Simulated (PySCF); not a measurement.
H₂ISi, charge +1, singlet, at a GFN2-xTB geometry (a state made from the parent by changing its charge) (core potentials on I); WB97X/def2-SVPD (PySCF).

PySCF was given this input:
```python
from pyscf import gto, scf, dft

mol = gto.Mole()
mol.atom = '''
    Si   -1.82000623    0.04632075   -0.02382735
    I     0.57599065   -0.01465946    0.00754081
    H    -2.49146625    1.33625566   -0.02296859
    H    -2.55595083   -1.20779449   -0.04311171
'''
mol.basis = 'def2-svpd'
mol.ecp = {'I': 'def2-svpd'}
mol.charge = 1
mol.verbose = 4
mol.build()

mf = dft.RKS(mol)
mf.xc = 'wb97x'
mf.kernel()
```

Task: What does PySCF print? Leave out banner, timings and long lists.

Result: 
```
PySCF version 2.14.0

[INPUT] verbose = 4
[INPUT] num. atoms = 4
[INPUT] num. electrons = 40
[INPUT] charge = 1
[INPUT] spin (= nelec alpha-beta = 2S) = 0
[INPUT] symmetry False subgroup None
[INPUT] Mole.unit = angstrom
[INPUT] Symbol           X                Y                Z      unit          X                Y                Z       unit  Magmom
[INPUT]  1 Si    -1.820006230000   0.046320750000  -0.023827350000 AA   -3.439313319702   0.087533531384  -0.045027165774 Bohr   0.0
[INPUT]  2 I      0.575990650000  -0.014659460000   0.007540810000 AA    1.088464578810  -0.027702364534   0.014250065657 Bohr   0.0
[INPUT]  3 H     -2.491466250000   1.336255660000  -0.022968590000 AA   -4.708188861097   2.525157229800  -0.043404344567 Bohr   0.0
[INPUT]  4 H     -2.555950830000  -1.207794490000  -0.043111710000 AA   -4.830047056555  -2.282400800859  -0.081469324662 Bohr   0.0

nuclear repulsion = 95.5594627101805
number of shells = 31
number of NR pGTOs = 132
number of NR cGTOs = 75
basis = def2-svpd
ecp = {'I': 'def2-svpd'}

******** <class 'pyscf.dft.rks.RKS'> ********
method = RKS
initial guess = minao
damping factor = 0
level_shift factor = 0
DIIS = <class 'pyscf.scf.diis.CDIIS'>
diis_start_cycle = 1
diis_space = 8
diis_damp = 0
SCF conv_tol = 1e-09
SCF conv_tol_grad = None
SCF max_cycles = 50
direct_scf = True
direct_scf_tol = 1e-13
XC library pyscf.dft.libxc version 7.1.2
    S. Lehtola, C. Steigemann, M. J. T. Oliveira, and M. A. L. Marques,  SoftwareX 7, 1–5 (2018)
XC functionals = wb97x
    J.-D. Chai and M. Head-Gordon,  J. Chem. Phys. 128, 084106 (2008)
radial grids:
    Treutler-Ahlrichs [JCP 102, 346 (1995); DOI:10.1063/1.469408] (M4) radial grids

becke partition: Becke, JCP 88, 2547 (1988); DOI:10.1063/1.454033
pruning grids: <function nwchem_prune>
grids dens level: 3
symmetrized grids: False
atomic radii adjust function: <function treutler_atomic_radii_adjust>
small_rho_cutoff = 0
Set gradient conv threshold to 3.16228e-05
Initial guess from minao.
tot grids = 60760
init E= -556.66596712253
  HOMO = -0.724922120947532  LUMO = -0.563156328875935  gap/eV = 4.40187
cycle= 1 E= -586.538385918318  delta_E= -29.9  |g|=  2.8  |ddm|= 8.87
  HOMO = -0.283738830718791  LUMO = -0.261200183656844  gap/eV = 0.61331
cycle= 2 E= -583.589602161827  delta_E= 2.95  |g|= 2.87  |ddm|= 12.1
  HOMO = -0.470449698976878  LUMO = -0.222955114305804  gap/eV = 6.73467
cycle= 3 E= -587.55139752613  delta_E= -3.96  |g|= 0.967  |ddm|= 10.3
  HOMO = -0.52342350668007  LUMO = -0.31798661981486  gap/eV = 5.59022
cycle= 4 E= -588.021555268822  delta_E= -0.47  |g|= 0.165  |ddm|= 1.78
  HOMO = -0.568186620055745  LUMO = -0.264008654692482  gap/eV = 8.27710
cycle= 5 E= -588.036330120809  delta_E= -0.0148  |g|= 0.0503  |ddm|= 0.505
  HOMO = -0.582964779266303  LUMO = -0.268759295333247  gap/eV = 8.54997
cycle= 6 E= -588.037279676659  delta_E= -0.00095  |g|= 0.0113  |ddm|= 0.104
  HOMO = -0.582699468525947  LUMO = -0.266510241842695  gap/eV = 8.60395
cycle= 7 E= -588.037350327808  delta_E= -7.07e-05  |g|= 0.00207  |ddm|= 0.0306
  HOMO = -0.582685763757279  LUMO = -0.266660077332936  gap/eV = 8.59950
cycle= 8 E= -588.037354267834  delta_E= -3.94e-06  |g|= 0.000484  |ddm|= 0.00599
  HOMO = -0.582544810252271  LUMO = -0.26660237488791  gap/eV = 8.59723
cycle= 9 E= -588.037354693264  delta_E= -4.25e-07  |g|= 0.000246  |ddm|= 0.00179
  HOMO = -0.582502058697732  LUMO = -0.266610962855275  gap/eV = 8.59583
cycle= 10 E= -588.037354809684  delta_E= -1.16e-07  |g|= 0.000107  |ddm|= 0.00121
  HOMO = -0.582482621631018  LUMO = -0.266612988252206  gap/eV = 8.59525
cycle= 11 E= -588.037354824103  delta_E= -1.44e-08  |g|= 1.33e-05  |ddm|= 0.000598
  HOMO = -0.582485368667444  LUMO = -0.266612730073646  gap/eV = 8.59533
cycle= 12 E= -588.037354824183  delta_E= -8.05e-11  |g|= 4.34e-06  |ddm|= 3.48e-05
  HOMO = -0.582485060814727  LUMO = -0.266612660128473  gap/eV = 8.59533
Extra cycle  E= -588.037354824198  delta_E= -1.48e-11  |g|= 1.95e-06  |ddm|= 1.26e-05
converged SCF energy = -588.037354824198
```
